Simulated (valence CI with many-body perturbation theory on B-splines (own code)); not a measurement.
Values are calculated unless marked as measured or tabulated.
# Sensitivity of CI+MBPT for Md³⁷⁺

Level of theory: valence CI with perturbative core correlation (CI+MBPT): four valence electrons over a frozen Dirac-Fock core [Kr] 4d10 4f14, radial functions for each j: 6 s, 6 p, 5 d, 3 f, 1 g, with the one-electron correlation potential Σ1, the two-electron term Σ2, the three-electron term Σ3, Breit, model QED; selected CI, second order for the rest, scaled by the run's own slope (own B-spline code, finite nucleus).

No measured spectrum was set against this ion. As an estimate, large intervals hold to a few tenths of a per cent, small ones and those within an open d or f shell to about a per cent. The list stops below the first excitations out of the core.

The reference run has the lowest level (5s^2 5p1/2^2) J=0 and an ionisation energy of 1453.55 eV. Its largest variational space holds 6451 state functions.

Levels are named by their leading jj configuration (3d3/2^4 stands for four electrons in 3d with j = 3/2), which in mixed levels can hold well under half, so a name can repeat and another be missing.

Changed runs:
A. orbitals per symmetry with explicit Σ2 and valence Breit (the others get mean screening factors) 5 → 2; shift of the energy in Σ1 (hartree) 0 → -28.017
B. scale of Σ2 1 → 0.8; hole-hole ladder in Σ2 on → off
C. size limit of the variational space 10000 → 1500
D. scale of Σ2 1 → 3 (bad on purpose)

Excitation energies of the reference run in cm⁻¹, and shifts in cm⁻¹:

```
                 Level  Reference      A      B     C       D
(5s^2 5p1/2 5p3/2) J=1    1043310  -3496  -1015  -2.0   +9099
(5s^2 5p1/2 5p3/2) J=2    1067950  -3486   -844  -3.8   +7595
(5s 5p1/2^2 5p3/2) J=2    1738550  -1678  -1447  -4.0  +12883
(5s 5p1/2^2 5p3/2) J=1    1820340  -1753   +197  -3.6   -3714
Ionisation energy (eV)    1453.55  -1.31  -0.24     0   +2.21
```

Timing: 5 timed runs behind this needed 59 to 68 s of wall time each (median 67 s), on one thread of Arm Neoverse V1. The hosts were shared with other jobs.
